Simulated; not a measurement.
Results of a calculation; reference values are marked as such.
Question: All-electron atom: Fm II in [Xe] 4f14 5d10 5f12.5 6s1.5 6p6 7s1 (fractional occupations, a model configuration). Level of theory: scalar-relativistic Kohn-Sham, revPBE, spin-unpolarised, spherical densities, point nucleus (a radial shooting solver on a logarithmic mesh with Libxc functionals). Some entries of the table are withheld. Estimate them.

| orbital | occ. | eigenvalue (eV) | <r> (bohr) | <r^2> (bohr^2) |
|---|---|---|---|---|
| 1s | 2 | -143003.8 | 0.01196 | 0.0002038 |
| 2s | 2 | (1) | 0.05020 | 0.003013 |
| 2p | 6 | -22149.61 | (2) | 0.002845 |
| 3s | 2 | -7160.977 | 0.1299 | 0.01936 |
| 3p | 6 | -5668.883 | 0.1364 | 0.02161 |
| 3d | 10 | (3) | 0.1247 | 0.01815 |
| 4s | 2 | -1913.317 | 0.2790 | 0.08780 |
| 4p | 6 | -1428.486 | 0.3047 | 0.1054 |
| 4d | 10 | -1002.887 | 0.3149 | 0.1139 |
| 4f | 14 | -572.4391 | 0.3047 | 0.1078 |
| 5s | 2 | -443.4054 | (4) | 0.3583 |
| 5p | 6 | -288.3527 | 0.6436 | 0.4649 |
| 5d | 10 | -142.8660 | 0.7440 | 0.6286 |
| 6s | 1.5 | -66.8768 | 1.252 | 1.754 |
| 6p | 6 | -31.7709 | 1.605 | 2.912 |
| 5f | 12.5 | -11.5920 | 1.122 | 1.573 |
| 7s | 1 | -9.4501 | 3.504 | 13.84 |

Answer: 
(1) 2s eigenvalue (eV): -27636.04
(2) 2p <r> (bohr): 0.04811
(3) 3d eigenvalue (eV): -4551.997
(4) 5s <r> (bohr): 0.5662

Timing: the calculation behind this needed 0.23 s of wall time on one thread (processor not recorded).
